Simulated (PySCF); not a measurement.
sodium chloride (ClNa), singlet, at a GFN2-xTB geometry (such geometries of metal compounds can be far from the true shape).

Input for PySCF:
```python
from pyscf import gto, scf, dft

mol = gto.Mole()
mol.atom = '''
    Na   -0.000000   -0.000000   -1.363281
    Cl    0.000000    0.000000    0.882123
'''
mol.basis = 'def2-svpd'
mol.charge = 0
mol.spin = 0
mol.verbose = 4
mol.build()

mf = dft.RKS(mol)
mf.xc = 'bhandhlyp'
mf.grids.atom_grid = (99, 590)
mf.grids.prune = None
mf.kernel()
```

### Question
What does this run give for the Mulliken (on the basis functions themselves) charges in atom order, number of basis functions, HOMO energy, total energy?

### Answer

The Mulliken (on the basis functions themselves) charges in atom order is Na1 0.91, Cl2 -0.91 and the number of basis functions comes out as 45. The HOMO energy is -7.85 eV and the total energy is -622.3609 Eh.
